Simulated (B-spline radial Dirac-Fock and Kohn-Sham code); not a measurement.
## Magnetic form factor of the 5f shell of Cf¹⁴⁺

System: Cf¹⁴⁺, 1s2 2s2 2p6 3s2 3p6 3d10 4s2 4p6 4d10 4f14 5s2 5p6 5d10 5f3 6s2 6p1.

The computed values come from an atomic code on a B-spline grid: Dirac-Fock densities. ⟨j_K⟩ is the integral of the 5f radial density with the spherical Bessel function j_K(4πsr), s = sin θ/λ.

| s (Å⁻¹) | ⟨j0⟩ | ⟨j2⟩ | ⟨j4⟩ | ⟨j6⟩ |
| --- | --- | --- | --- | --- |
| 0 | 1.0000 | 0.0000 | 0.0000 | 0.0000 |
| 0.05 | 0.9834 | 0.0066 | 0.0000 | 0.0000 |
| 0.06 | 0.9762 | 0.0095 | 0.0000 | 0.0000 |
| 0.07 | 0.9677 | 0.0128 | 0.0001 | 0.0000 |
| 0.08 | 0.9580 | 0.0167 | 0.0001 | 0.0000 |
| 0.1 | 0.9350 | 0.0256 | 0.0003 | 0.0000 |
| 0.12 | 0.9077 | 0.0362 | 0.0005 | 0.0000 |
| 0.15 | 0.8593 | 0.0546 | 0.0012 | 0.0000 |
| 0.18 | 0.8032 | 0.0754 | 0.0024 | 0.0000 |
| 0.22 | 0.7195 | 0.1051 | 0.0051 | 0.0001 |
| 0.27 | 0.6063 | 0.1426 | 0.0105 | 0.0005 |
| 0.32 | 0.4907 | 0.1768 | 0.0185 | 0.0011 |
| 0.39 | 0.3379 | 0.2134 | 0.0340 | 0.0031 |
| 0.48 | 0.1758 | 0.2346 | 0.0592 | 0.0083 |
| 0.58 | 0.0544 | 0.2241 | 0.0881 | 0.0181 |
| 0.71 | -0.0182 | 0.1740 | 0.1159 | 0.0361 |
| 0.86 | -0.0254 | 0.1015 | 0.1244 | 0.0582 |
| 1.05 | 0.0057 | 0.0316 | 0.1037 | 0.0765 |
| 1.28 | 0.0345 | -0.0035 | 0.0607 | 0.0766 |
| 1.55 | 0.0373 | -0.0031 | 0.0204 | 0.0562 |

Radial moments of the shell: ⟨r²⟩ = 0.9086, ⟨r⁴⟩ = 1.259, ⟨r⁶⟩ = 2.455 in powers of bohr.
